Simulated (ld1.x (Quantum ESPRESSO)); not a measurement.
# Pseudopotential generation for O: PAW, LDA (PZ), scalar-relativistic.

Input for ld1.x (Quantum ESPRESSO) 7.5:

```
&input
   title='O', zed=8., rel=1, dft='PZ', iswitch=3,
   config='[He] 2s2 2p2 3d-2',
   nld=3, rlderiv=2.30, eminld=-6.0, emaxld=5.0, deld=0.02
 /
 &inputp
   pseudotype=3, lpaw=.true., tm=.true., lloc=-1, rcloc=1.80,
   nlcc=.true., new_core_ps=.true.,
   which_augfun='PSQ', rmatch_augfun=0.55,
   file_pseudopw='O.UPF', file_wfcaegen='ae.wfc', file_wfcncgen='nc.wfc', file_beta='beta', file_chi='chi', file_wfcusgen='us.wfc'
 /
6
2S  1  0   2.00   0.00  0.65  0.75  0.0
2S  1  0   0.00  -2.20  0.65  0.75  0.0
2P  2  1   2.00   0.00  1.75  2.10  0.0
2P  2  1   0.00  -2.55  1.75  2.10  0.0
3D  3  2  -2.00   0.10  1.70  1.95  0.0
3D  3  2  -2.00   2.25  1.70  1.95  0.0
 &test
   configts(1)='2s2 2p2'
 /
```

Command:

```bash
ld1.x < O.in > O.out
```

Output (shortened: banner, matrices, multipoles, cross overlaps and the repeated all-electron block are left out):

```
Program LD1 v.7.5
     --------------------------- All-electron run ----------------------------

     O
     scalar relativistic calculation

     atomic number is  8.00
     dft =PZ   lsd =0 sic =0 latt =0  beta=0.20 tr2=1.0E-14
     Exchange-correlation= PZ
                           (   1   1   0   0   0   0   0)
     mesh =1095 r(mesh) =  99.04343 a.u. xmin = -7.00 dx = 0.01250
     1 Ry =  13.60569312 eV, c = 137.03599908

     n l     nl                  e(Ry)          e(Ha)          e(eV)
     1 0     1S 1( 2.00)       -40.7090       -20.3545      -553.8736
     2 0     2S 1( 2.00)        -4.2642        -2.1321       -58.0170
     2 1     2P 1( 2.00)        -3.1862        -1.5931       -43.3505

     final scf error:  4.6E-15 reached in  32 iterations

     Etot =    -145.353407 Ry,     -72.676704 Ha,   -1977.633852 eV

     Ekin =     144.984012 Ry,      72.492006 Ha,    1972.607976 eV
     Encl =    -330.152413 Ry,    -165.076207 Ha,   -4491.952422 eV
     Eh   =      53.356572 Ry,      26.678286 Ha,     725.953151 eV
     Exc  =     -13.541578 Ry,      -6.770789 Ha,    -184.242558 eV

     normalization and overlap integrals

     s(1S/1S) =  1.000000  <r> =   0.2005  <r2> =    0.0543  r(max) =   0.1298
     s(2S/2S) =  1.000000  <r> =   1.0337  <r2> =    1.2711  r(max) =   0.8357
     s(2P/2P) =  1.000000  <r> =   1.0006  <r2> =    1.2505  r(max) =   0.7375

     ------------------------ End of All-electron run ------------------------

     --------------------- Generating PAW atomic setup --------------------

      Generating local potential from pseudized AE potential:
      Matching radius rcloc =   1.8000

      Local pseudo, rcloc= 1.814 Estimated cut-off energy=     6.93 Ry

      Computing core charge for nlcc:

       r > 0.36 : true rho core
      Core charge pseudized with two Bessel functions
      Integrated core pseudo-charge :   1.29
      Wfc-us  2S rcutus= 0.756  Estimated cut-off energy=    75.77 Ry
      Wfc-us  2S rcutus= 0.756  Estimated cut-off energy=    78.98 Ry
      Wfc-us  2P rcutus= 2.108  Estimated cut-off energy=    19.15 Ry
      Wfc-us  2P rcutus= 2.108  Estimated cut-off energy=    34.07 Ry
      Wfc-us  3D rcutus= 1.955  Estimated cut-off energy=    28.96 Ry
      Wfc-us  3D rcutus= 1.955  Estimated cut-off energy=    35.95 Ry

     Required augmentation: PSQ   radius:    0.550000

     Q pseudized with Bessel functions
     Expected ecutrho=    1140.5231 due to l1=  2   l2=  2

     Estimated PAW energy =  -36.471023 Ryd

     ------------------- End of pseudopotential generation -------------------

     Computing logarithmic derivative in   2.28606
     Computing logarithmic derivative in   2.28606
     Computing the partial wave expansion
     R is outside the sphere for l=    0 j= 0.00
     R is outside the sphere for l=    0 j= 0.00
     R is outside the sphere for l=    1 j= 0.00
     R is outside the sphere for l=    1 j= 0.00
     R is outside the sphere for l=    2 j= 0.00
     R is outside the sphere for l=    2 j= 0.00

     ---------------------- Testing the pseudopotential ----------------------

     O
     scalar relativistic calculation

     atomic number is  8.00   valence charge is  6.00
     dft = SLA  PZ   NOGX NOGC   lsd =0 sic =0 latt =0  beta=0.20 tr2=1.0E-14
     mesh =1095 r(mesh) =  99.04343 xmin = -7.00 dx = 0.01250

     n l     nl             e AE (Ry)        e PS (Ry)    De AE-PS (Ry)
     1 0     2S   1( 2.00)       -4.26417       -4.26417       -0.00000
     2 1     2P   1( 2.00)       -3.18620       -3.18620       -0.00000

     eps = 2.9E-15  iter =  3

     Etot =    -145.353407 Ry,     -72.676704 Ha,   -1977.633852 eV
     Etotps =   -36.471021 Ry,     -18.235511 Ha,    -496.213525 eV

     Ekin =      29.556130 Ry,      14.778065 Ha,     402.131630 eV
     Encl =     -66.797187 Ry,     -33.398594 Ha,    -908.822030 eV
     Ehrt =      14.311616 Ry,       7.155808 Ha,     194.719461 eV
     Ecxc =     -13.541580 Ry,      -6.770790 Ha,    -184.242585 eV
     (Ecc =      -3.733016 Ry,      -1.866508 Ha,     -50.790266 eV)

     ---------------------- End of pseudopotential test ----------------------
```

The ghost test of this file was not conclusive. Its overlap operator is not positive definite in a basis up to 400 Ry (lowest eigenvalue s -3.18), so the file is unfit for use: the generalised eigenproblem breaks down once the basis is large enough, and its test numbers describe a broken file.

Generation and configuration tests took about 3 s on one core of a shared server CPU.

Transferability test of the new file with ld1.x, input:

```
&input
   title='O', zed=8., rel=1, dft='PZ', iswitch=2,
   config='[He] 2s2 2p2 3d-2'
 /
 &test
   file_pseudo='O.UPF', nconf=10,
   configts(1)='2s2 2p2',
   configts(2)='2s2 2p4',
   configts(3)='2s2 2p3',
   configts(4)='2s2 2p1',
   configts(5)='2s1 2p5',
   configts(6)='2s0 2p6',
   configts(7)='2s2 2p3.5',
   configts(8)='2s2 2p4.3',
   configts(9)='2s2 2p2', lsdts(9)=1,
   configts(10)='2s2 2p4', lsdts(10)=1
 /
```

```bash
ld1.x < O.test.in > O.test.out
```

Pseudopotential blocks of its output, shortened (energy terms left out; the distinct warnings before each block abridged to one line each):

```
     ---------------------- Testing the pseudopotential ----------------------

     n l     nl             e AE (Ry)        e PS (Ry)    De AE-PS (Ry)
     1 0     2S   1( 2.00)       -4.26417       -4.26417       -0.00000
     2 1     2P   1( 2.00)       -3.18620       -3.18620       -0.00000

     eps = 2.9E-15  iter =  3

     Etot =    -145.353407 Ry,     -72.676704 Ha,   -1977.633852 eV
     Etotps =   -36.471021 Ry,     -18.235511 Ha,    -496.213525 eV

     ---------------------- End of pseudopotential test ----------------------

          BEWARE! Errors in PS-KS equations
     Warning: n=1, l=0 expected 0 nodes, found 1
     Warning: n=2, l=1 expected 0 nodes, found 1
     ---------------------- Testing the pseudopotential ----------------------

     n l     nl             e AE (Ry)        e PS (Ry)    De AE-PS (Ry)
     1 0     2S   1( 2.00)       -1.74582       -0.43609       -1.30973  !
     2 1     2P   1( 4.00)       -0.67608       -0.67608        0.00000

     eps = 2.0E-29  iter =  7

     Etot =    -149.049789 Ry,     -74.524894 Ha,   -2027.925687 eV
     Etotps =   -12.031457 Ry,      -6.015728 Ha,    -163.696308 eV
     dEtot_ae =      -3.696382 Ry
     dEtot_ps =      24.439565 Ry,   Delta E=     -28.135946 Ry

     ---------------------- End of pseudopotential test ----------------------

          BEWARE! Errors in PS-KS equations
     ---------------------- Testing the pseudopotential ----------------------

     n l     nl             e AE (Ry)        e PS (Ry)    De AE-PS (Ry)
     1 0     2S   1( 2.00)       -2.89559       -3.61084        0.71525  !
     2 1     2P   1( 3.00)       -1.80713       -1.80713        0.00000

     eps = 1.3E-26  iter =  6

     Etot =    -147.830923 Ry,     -73.915462 Ha,   -2011.342178 eV
     Etotps =   -21.098060 Ry,     -10.549030 Ha,    -287.053736 eV
     dEtot_ae =      -2.477516 Ry
     dEtot_ps =      15.372961 Ry,   Delta E=     -17.850477 Ry

     ---------------------- End of pseudopotential test ----------------------

          ---------------------- Testing the pseudopotential ----------------------

     n l     nl             e AE (Ry)        e PS (Ry)    De AE-PS (Ry)
     1 0     2S   1( 2.00)       -5.81386       -5.81923        0.00536  !
     2 1     2P   1( 1.00)       -4.78017       -4.78433        0.00416

     eps = 9.5E-15  iter =  9

     Etot =    -141.387157 Ry,     -70.693579 Ha,   -1923.670271 eV
     Etotps =   -32.501585 Ry,     -16.250792 Ha,    -442.206589 eV
     dEtot_ae =       3.966250 Ry
     dEtot_ps =       3.969437 Ry,   Delta E=      -0.003186 Ry

     ---------------------- End of pseudopotential test ----------------------

          BEWARE! Errors in PS-KS equations
     ---------------------- Testing the pseudopotential ----------------------

     n l     nl             e AE (Ry)        e PS (Ry)    De AE-PS (Ry)
     1 0     2S   1( 1.00)       -1.77955       -1.41865       -0.36090  !
     2 1     2P   1( 5.00)       -0.70544       -0.70544        0.00000

     eps = 3.9E-21  iter =  4

     Etot =    -147.977870 Ry,     -73.988935 Ha,   -2013.341482 eV
     Etotps =   -13.400840 Ry,      -6.700420 Ha,    -182.327719 eV
     dEtot_ae =      -2.624462 Ry
     dEtot_ps =      23.070181 Ry,   Delta E=     -25.694644 Ry

     ---------------------- End of pseudopotential test ----------------------

          BEWARE! Errors in PS-KS equations
     ---------------------- Testing the pseudopotential ----------------------

     n l     nl             e AE (Ry)        e PS (Ry)    De AE-PS (Ry)
     1 0     2S   1( 0.00)       -1.81159       -1.81159        0.00000
     2 1     2P   1( 6.00)       -0.73313       -0.73313        0.00000

     eps = 4.1E-30  iter =  3

     Etot =    -146.901590 Ry,     -73.450795 Ha,   -1998.697947 eV
     Etotps =   -12.853771 Ry,      -6.426885 Ha,    -174.884458 eV
     dEtot_ae =      -1.548182 Ry
     dEtot_ps =      23.617251 Ry,   Delta E=     -25.165433 Ry

     ---------------------- End of pseudopotential test ----------------------

          BEWARE! Errors in PS-KS equations
     ---------------------- Testing the pseudopotential ----------------------

     n l     nl             e AE (Ry)        e PS (Ry)    De AE-PS (Ry)
     1 0     2S   1( 2.00)       -2.28990       -0.62712       -1.66278  !
     2 1     2P   1( 3.50)       -1.20764       -1.20764        0.00000

     eps = 2.7E-29  iter =  7

     Etot =    -148.581903 Ry,     -74.290952 Ha,   -2021.559778 eV
     Etotps =   -13.935954 Ry,      -6.967977 Ha,    -189.608315 eV
     dEtot_ae =      -3.228496 Ry
     dEtot_ps =      22.535067 Ry,   Delta E=     -25.763563 Ry

     ---------------------- End of pseudopotential test ----------------------

          BEWARE! Errors in PS-KS equations
     ---------------------- Testing the pseudopotential ----------------------

     n l     nl             e AE (Ry)        e PS (Ry)    De AE-PS (Ry)
     1 0     2S   1( 2.00)       -1.45416       -0.33065       -1.12351  !
     2 1     2P   1( 4.30)       -0.39424       -0.39424        0.00000

     eps = 4.8E-30  iter =  7

     Etot =    -149.209566 Ry,     -74.604783 Ha,   -2030.099569 eV
     Etotps =   -10.811526 Ry,      -5.405763 Ha,    -147.098307 eV
     dEtot_ae =      -3.856159 Ry
     dEtot_ps =      25.659495 Ry,   Delta E=     -29.515654 Ry

     ---------------------- End of pseudopotential test ----------------------

          ---------------------- Testing the pseudopotential ----------------------

     n l     nl             e AE (Ry)        e PS (Ry)    De AE-PS (Ry)
     1 0     2S   1( 1.00)       -4.38318       -4.38417        0.00099
     2 1     2P   1( 2.00)       -3.31246       -3.31361        0.00115
     1 0     2S   2( 1.00)       -4.06700       -4.06826        0.00126
     2 1     2P   2( 0.00)       -2.97813       -2.97904        0.00090

     eps = 1.0E-14  iter = 10

     Etot =    -145.517591 Ry,     -72.758796 Ha,   -1979.867692 eV
     Etotps =   -36.635222 Ry,     -18.317611 Ha,    -498.447591 eV
     dEtot_ae =      -0.164184 Ry
     dEtot_ps =      -0.164201 Ry,   Delta E=       0.000017 Ry

     ---------------------- End of pseudopotential test ----------------------

          BEWARE! Errors in PS-KS equations
     ---------------------- Testing the pseudopotential ----------------------

     n l     nl             e AE (Ry)        e PS (Ry)    De AE-PS (Ry)
     1 0     2S   1( 1.00)       -1.82991       -0.46356       -1.36635  !
     2 1     2P   1( 3.00)       -0.75735       -0.75735        0.00000
     1 0     2S   2( 1.00)       -1.61232       -0.39992       -1.21240  !
     2 1     2P   2( 1.00)       -0.54973       -0.54973        0.00000

     eps = 2.3E-29  iter =  7

     Etot =    -149.153353 Ry,     -74.576676 Ha,   -2029.334747 eV
     Etotps =   -12.140220 Ry,      -6.070110 Ha,    -165.176114 eV
     dEtot_ae =      -3.799946 Ry
     dEtot_ps =      24.330801 Ry,   Delta E=     -28.130747 Ry

     ---------------------- End of pseudopotential test ----------------------
```
